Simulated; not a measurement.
The numbers below are computed, except where a source is named.
Task: The mean radii <r> (bohr) of the occupied orbitals of an atom or ion are listed with their occupations. Code: a radial shooting solver on a logarithmic mesh with Libxc functionals. Model: scalar-relativistic Kohn-Sham, LDA (Slater exchange, Perdew-Wang correlation), spin-unpolarised, spherical densities, point nucleus.

| orbital | occ. | <r> |
|---|---|---|
| 1s | 2 | 0.01364 |
| 2s | 2 | 0.05730 |
| 2p | 6 | 0.05341 |
| 3s | 2 | 0.1479 |
| 3p | 6 | 0.1522 |
| 3d | 10 | 0.1384 |
| 4s | 2 | 0.3203 |
| 4p | 6 | 0.3452 |
| 4d | 10 | 0.3582 |
| 4f | 14 | 0.3547 |
| 5s | 2 | 0.6664 |
| 5p | 6 | 0.7511 |
| 5d | 10 | 0.8834 |
| 6s | 2 | 1.469 |
| 6p | 6 | 1.820 |
| 7s | 2 | 4.030 |
| 5f | 3 | 1.499 |
| 6d | 1 | 3.268 |

Name the element and its charge.

Result: Z = 92, uranium, charge 0: U in [Rn] 5f3 6d1 7s2. The 1s radius gives Z: for a bare nucleus <r> = (2 gamma + 1)/(2Z) with gamma = sqrt(1 - (Z/c)^2), 0.01349 bohr for Z = 92, and screening makes it slightly larger (0.01364 here). The occupations add up to 92, and the charge is Z minus that.

Cost: the calculation behind this took 2.8 s of wall time on one thread (processor not recorded).
